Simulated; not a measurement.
Born–Oppenheimer molecular dynamics of CH$_{10}$BNOSi$_{2}$ (16 atoms, charge 0, multiplicity 1). It starts from a relaxed structure.

Method: RKS PBE0-D4/STO-3G.

| Property | Result |
| --- | --- |
| ensemble | NVE (velocity Verlet) |
| time step | 0.5 fs |
| steps asked | 100 |
| starting velocities drawn for | 300 K |
| masses | H 2.014 u |
| seed | 962284 |

First frame:

```xyz
16
Properties=species:S:1:pos:R:3
B -1.851 -1.212 -0.191
Si 0.045 -0.744 0.018
N 0.988 -2.029 -0.734
O 0.377 -0.534 1.696
C 0.575 0.874 -0.745
Si 0.129 2.377 0.275
H -2.659 -0.420 -0.500
H -2.239 -2.293 0.051
H 2.016 -1.887 -0.633
H 0.798 -2.968 -0.323
H 0.002 -1.370 2.138
H 1.657 0.862 -0.906
H 0.120 0.966 -1.735
H 0.932 2.442 1.471
H -1.263 2.331 0.652
H 0.350 3.583 -0.488
```

Task: What does the run give?

Result: All steps were run.

```
steps done                                               : 100
time covered                                             : 50 fs
mean temperature over the second half                    : 154 K
spread of the potential energy over the second half      : 2.1 meV per atom
mean potential energy of the second half above the start : 16.5 meV per atom
```

The conserved energy stayed within 0.073 meV per atom of its start (net change 0.033 meV per atom), so the integration is sound. A run of 0.05 ps of so small a system gives no equilibrium averages. Limits of this set-up: minimal basis.

Task: What happens to the structure?

Result: The same pairs are bonded in the first frame and the last. Pairs count as bonded within 1.25 times the sum of covalent radii (0.12 Å more for H–H). This is one draw of velocities; another would differ in detail.

Task: How do temperature and energy run in time?

Result: 
```csv
time (fs),T (K),potential energy less start (eV),conserved less start (meV/atom)
0.0,300,0.000,0.00
4.0,208,0.168,0.07
8.0,193,0.193,0.04
12.0,182,0.214,0.04
16.0,175,0.228,0.06
20.0,184,0.211,0.05
24.0,207,0.169,0.02
28.0,134,0.301,0.07
32.0,137,0.295,0.04
36.0,164,0.246,0.04
40.0,157,0.259,0.05
44.0,160,0.254,0.04
48.0,152,0.269,0.05
```

Time of the run: 4.3 min on 1 thread of Arm Neoverse V2 (shared host), peak memory 0.23 GiB.
